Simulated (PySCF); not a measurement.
## Shieldings and the share of exact exchange

Molecule: `C#C[SiH2]/C=C\F`, C$_{4}$H$_{5}$FSi.

Geometry:
| atom | x (Å) | y (Å) | z (Å) |
| --- | --- | --- | --- |
| C1 | 2.985 | -0.869 | 0.555 |
| C2 | 1.954 | -0.228 | 0.481 |
| Si3 | 0.399 | 0.744 | 0.367 |
| C4 | -1.022 | -0.446 | 0.123 |
| C5 | -2.287 | -0.047 | 0.030 |
| F6 | -2.628 | 1.239 | 0.106 |
| H7 | 3.898 | -1.435 | 0.620 |
| H8 | 0.233 | 1.532 | 1.623 |
| H9 | 0.510 | 1.695 | -0.777 |
| H10 | -0.839 | -1.521 | 0.048 |
| H11 | -3.162 | -0.691 | -0.113 |

GIAO shieldings (ppm, equivalent atoms averaged) in PySCF 2.14.0 with density-fitted response routines on the PBE0-D3(BJ)/def2-SVP geometry, basis pcSseg-2, gas phase, non-relativistic:

```tsv
functional	exact exchange (%)	σ(C2)	σ(Si3)	σ(F6)
BLYP	0	90.1	398.5	236.2
BP86	0	93.7	407.3	234.2
PBE	0	93.3	409.0	231.8
B3LYP	20	92.6	408.6	257.8
PBE0	25	96.5	421.3	258.7
mPW1PW91	25	96.2	419.5	259.7
HF	100	105.5	454.6	320.8
```

**Question.** Fit each shielding as a line in the percentage of exact exchange.

**Answer.** σ(C2) = 92.2 + 0.13 x (rms 1.4 ppm); σ(Si3) = 404.8 + 0.50 x (rms 4.2 ppm); σ(F6) = 236.0 + 0.86 x (rms 2.7 ppm). The functionals also differ in their semilocal parts, which the line can't hold; Hartree–Fock has no correlation at all.

**Question.** What does the line predict for BHandHLYP (50 %), and what does the run give?

**Answer.** σ(C2): 98.7 predicted, 96.8 computed; σ(Si3): 429.8 predicted, 424.4 computed; σ(F6): 279.0 predicted, 285.6 computed ppm.

Run times: 8 timed runs behind this (inputs of 11 atoms) took 30 to 71 s of wall time each (median 42 s), on one thread of Arm Neoverse V1. Among them: HF/pcSseg-2 NMR shielding, 30 s; BHandHLYP/pcSseg-2 NMR shielding, 38 s; mPW1PW91/pcSseg-2 NMR shielding, 39 s; B3LYP/pcSseg-2 NMR shielding, 45 s; BP86/pcSseg-2 NMR shielding, 68 s; BLYP/pcSseg-2 NMR shielding, 71 s. The times give a sense of scale, and aren't a controlled comparison. The hosts were shared with other jobs.
